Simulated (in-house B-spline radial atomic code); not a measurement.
Ionisation energies with and without relativity, with size and susceptibility from the Dirac run. Dirac energy differences include first-order Breit, QED and recoil terms. NIST's values go from ground level to ground level; the uncertainty of those that are theory runs from under 0.1 % in few-electron ions to several per cent in heavy many-electron ones. Computed with an all-electron radial atomic-structure program (B-spline basis): non-relativistic Hartree-Fock and Dirac-Hartree-Fock, averages of the configuration (point nuclei without relativity, finite nuclei with it).

```json
{"ion": "Mg3+", "configuration": "[He] 2s2 2p5", "configuration after": "[He] 2s2 2p4", "ionisation non-relativistic (eV)": "109.99", "ionisation Dirac Breit and QED (eV)": "109.97", "tabulated value (eV)": "109.2654", "radius at density 0.001 (bohr)": "2.011", "diamagnetic susceptibility (10⁻⁶ cm³/mol)": "-2.9046"}
{"ion": "As3+", "configuration": "[Ar] 3d10 4s2", "configuration after": "[Ar] 3d10 4s1", "ionisation non-relativistic (eV)": "47.17", "ionisation Dirac Breit and QED (eV)": "47.84", "tabulated value (eV)": "50.15", "radius at density 0.001 (bohr)": "3.19", "diamagnetic susceptibility (10⁻⁶ cm³/mol)": "-13.07"}
{"ion": "Zr3+", "configuration": "[Kr] 4d1", "configuration after": "[Ar] 3d10 4s2 4p6", "ionisation non-relativistic (eV)": "?", "ionisation Dirac Breit and QED (eV)": "?", "tabulated value (eV)": "?", "radius at density 0.001 (bohr)": "?", "diamagnetic susceptibility (10⁻⁶ cm³/mol)": "?"}
{"ion": "Sn3+", "configuration": "[Kr] 4d10 5s1", "configuration after": "[Kr] 4d10", "ionisation non-relativistic (eV)": "?", "ionisation Dirac Breit and QED (eV)": "?", "tabulated value (eV)": "?", "radius at density 0.001 (bohr)": "?", "diamagnetic susceptibility (10⁻⁶ cm³/mol)": "?"}
{"ion": "Hg3+", "configuration": "[Xe] 4f14 5d9", "configuration after": "[Xe] 4f14 5d8", "ionisation non-relativistic (eV)": "49.65", "ionisation Dirac Breit and QED (eV)": "48.15", "tabulated value (eV)": "48.55", "radius at density 0.001 (bohr)": "3.215", "diamagnetic susceptibility (10⁻⁶ cm³/mol)": "-29.517"}
{"ion": "Bk3+", "configuration": "[Rn] 5f8", "configuration after": "[Rn] 5f7", "ionisation non-relativistic (eV)": "44.94", "ionisation Dirac Breit and QED (eV)": "36.25", "tabulated value (eV)": "36", "radius at density 0.001 (bohr)": "3.403", "diamagnetic susceptibility (10⁻⁶ cm³/mol)": "-39.245"}
{"ion": "Lr3+", "configuration": "[Rn] 5f14", "configuration after": "[Rn] 5f13", "ionisation non-relativistic (eV)": "54.05", "ionisation Dirac Breit and QED (eV)": "42.72", "tabulated value (eV)": "43.6", "radius at density 0.001 (bohr)": "3.208", "diamagnetic susceptibility (10⁻⁶ cm³/mol)": "-36.537"}
{"ion": "Sg3+", "configuration": "[Rn] 5f14 6d3", "configuration after": "[Rn] 5f14 6d2", "ionisation non-relativistic (eV)": "35.24", "ionisation Dirac Breit and QED (eV)": "33.22", "tabulated value (eV)": "35.5", "radius at density 0.001 (bohr)": "3.649", "diamagnetic susceptibility (10⁻⁶ cm³/mol)": "-40.794"}
```

Question: Fill in the row of Zr3+.

Answer: ionisation non-relativistic (eV): 33.77; ionisation Dirac Breit and QED (eV): 33.34; tabulated value (eV): 34.41836; radius at density 0.001 (bohr): 3.242; diamagnetic susceptibility (10⁻⁶ cm³/mol): -19.218.

Question: Fill in the row of Sn3+.

Answer: ionisation non-relativistic (eV): 37.84; ionisation Dirac Breit and QED (eV): 39.25; tabulated value (eV): 40.74; radius at density 0.001 (bohr): 3.36; diamagnetic susceptibility (10⁻⁶ cm³/mol): -22.274.

Timing: 32 timed runs behind this needed 0.03 to 2.2 s of wall time each (median 0.47 s), on one thread (processor not recorded).
